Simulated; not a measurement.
Reactions of Cl₂F₂GeH₂SSi, SMILES `F[Si](F)(Cl)[S][GeH2][Cl]`.

Calculated with an electronic-structure code (gas phase, PBE0-D4/def2-TZVP geometries, no zero-point term in ΔE). CCSD(T)/CBS is the MP2 limit (def2-TZVPP, def2-QZVPP) plus CCSD(T) − MP2 in def2-TZVPP, frozen cores. This one scheme is used for every species. DFT in def2-TZVPP. B3LYP here is the variant with VWN-RPA as its local correlation; programs differ in this. def2 core potentials past Kr. For Br, Ge, I outer-core shells are correlated without core-valence functions, which leaves a few kJ/mol of doubt a bond. Scalar relativity is left out up to krypton. Each species was taken in one conformer, which may not be the lowest.

| reaction | B3LYP-D4 (kcal/mol) |
| --- | --- |
| `F[Si](F)(Cl)[S][GeH2][Cl]` + `C[SiH3]` → `[SiH3][CH2][GeH2][Cl]` + `F[Si](F)(S)Cl` | 15.0 |
| `F[Si](F)(Cl)[S][GeH2][Cl]` + HBr → `F[Si](F)(Cl)Br` + `[SH][GeH2][Cl]` | -4.5 |
| `F[Si](F)(Cl)[S][GeH2][Cl]` + HI → `[Cl][GeH2][I]` + `F[Si](F)(S)Cl` | -6.0 |
| `F[Si](F)(Cl)[S][GeH2][Cl]` + CH₃SH → `CS[Si](F)(F)Cl` + `[SH][GeH2][Cl]` | 0.4 |
| `F[Si](F)(Cl)[S][GeH2][Cl]` + `N[Si](F)(F)Cl` → `F[Si](F)(Cl)[NH][GeH2][Cl]` + `F[Si](F)(S)Cl` | 8.2 |
| `F[Si](F)(Cl)[S][GeH2][Cl]` + `CO[SiH](O)Cl` → `O[SiH](Cl)O[Si](F)(F)Cl` + `C[S][GeH2][Cl]` | -25.0 |

**Question.** Give the CCSD(T)/CBS values in the same order. (An estimate is asked.)

**Answer.** The calculation gave: 12.5, -5.8, -6.8, 0.1, 7.1, -26.7 kcal/mol.

Largest T1 diagnostic: 0.011, for `F[Si](F)(S)Cl`.

Wall times of runs on species here (2 to 11 atoms): PBE0-D4/def2-TZVPP single point (16 runs), 0.35 to 8.5 s each on 2 to 4 threads, plus one NVIDIA H100 GPU for 3 of the runs; PBE0-D4/def2-TZVP vibrational analysis (10 runs), 3.5 s to 2.7 min each on 2 to 4 threads. They ran on various AMD EPYC, Arm Neoverse and Intel Xeon processors (where recorded). Some hosts and some GPUs were shared, and the program was a development build.
